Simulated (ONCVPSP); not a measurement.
Logarithmic derivatives: Lr (Z = 103), ONCV

ONCVPSP 4.0.1 input, shortened (lines: element, Z, core and valence counts, functional; n l f; lmax; l rc ep ncon nbas qcut; lloc lpopt rc5 dvloc0; l nproj debl; icmod fcfact rcfact), PBE, fully relativistic:

```
  Lr 103.00   13    6        4      upf
    1    0    2.00
    2    0    2.00
    2    1    6.00
    3    0    2.00
    3    1    6.00
    3    2   10.00
    4    0    2.00
    4    1    6.00
    4    2   10.00
    4    3   14.00
    5    0    2.00
    5    1    6.00
    5    2   10.00
    5    3   13.00
    6    0    2.00
    6    1    6.00
    6    2    1.00
    7    0    2.00
    7    1    1.00
    3
    0    2.00    0.00    4    8    7.00
    1    2.90    0.00    4    9    5.00
    2    2.05    0.00    3    7    5.50
    3    0.90    0.00    4    8   11.40
    4    5    0.55    0.00
    0    2    3.50
    1    2    3.70
    2    2    1.10
    3    2    1.20
    0    0.00    0.00
```

Open shells are filled in proportion to 2j + 1.

The phase is arctan(r·R′/R) of the radial function R(r), unwrapped; energies in Ha, scanned from -4 to 5 Ha. A pole is an energy at which the radial function vanishes at the test radius. The pseudo phase is shifted by a multiple of π to meet the all-electron one at the reference energy, and phase errors are pseudo minus all-electron; the curves can meet again beyond the range given. Levels narrower than the energy grid can be missing from the lists of poles. Where the grid stepped over a known ghost or core level, its pole and its step of π were put in at the level’s energy.

| channel | radius (bohr) | reference energy (Ha) | poles, all-electron | poles, pseudo | unbroken range about the reference energy with phases within 0.05 rad | phase error 1 Ha above the reference energy (rad) |
| --- | --- | --- | --- | --- | --- | --- |
| s | 2.03 | -0.26 | -2.65, 4.01 | -2.65, 3.97 | the whole range | -0.000 |
| p3/2 | 2.95 | -0.06 | -1.09, 1.79 | -1.09, -0.36, 1.79 | -0.3 to 3.4 | +0.001 |
| p1/2 | 2.95 | -0.11 | -1.84, 1.18 | -1.84, 1.19 | below 2.4 | +0.001 |
| d5/2 | 2.08 | -0.14 | 1.44 | 1.44 | below 3.5 | +0.000 |
| d3/2 | 2.08 | -0.17 | 1.23 | 1.23 | below 3.4 | +0.000 |
| f7/2 | 0.91 | -0.66 | none | none | the whole range | +0.000 |
| f5/2 | 0.91 | -0.76 | none | none | the whole range | +0.000 |

Note: ghosts flagged at negative energy: s at -1636.8 eV, s at -252.5 eV, p3/2 at -1005.8 eV, p3/2 at -9.8 eV, d5/2 at -499.7 eV and 5 more; no localised positive-energy state flagged. A true bound ghost makes a file unfit for plane-wave use.

Phases in the p3/2 channel:

```tsv
E (Ha)	all-electron	pseudo
-3.98	1.425	4.567
-3.74	1.419	4.561
-3.50	1.412	4.554
-3.26	1.404	4.546
-3.02	1.395	4.537
-2.78	1.384	4.526
-2.54	1.371	4.512
-2.30	1.354	4.495
-2.06	1.331	4.472
-1.82	1.297	4.438
-1.58	1.233	4.375
-1.34	0.987	4.128
-1.10	-1.540	1.602
-0.86	-1.786	1.355
-0.62	-1.899	1.242
-0.38	-2.039	1.099
-0.14	-2.305	-2.305
0.10	-2.956	-2.955
0.34	-3.861	-3.859
0.58	-4.285	-4.284
0.82	-4.466	-4.465
1.06	-4.564	-4.563
1.30	-4.627	-4.626
1.54	-4.673	-4.672
1.78	-4.711	-4.710
2.02	-4.746	-4.745
2.26	-4.782	-4.781
2.50	-4.824	-4.823
2.74	-4.878	-4.878
2.98	-4.964	-4.967
3.22	-5.140	-5.154
3.46	-5.686	-5.774
3.70	-6.950	-7.051
3.94	-7.443	-7.481
4.18	-7.606	-7.627
4.42	-7.684	-7.699
4.66	-7.732	-7.744
4.90	-7.764	-7.775
```

Time and hardware: the ONCVPSP run behind this took 9.2 s of wall time on one thread (processor not recorded).
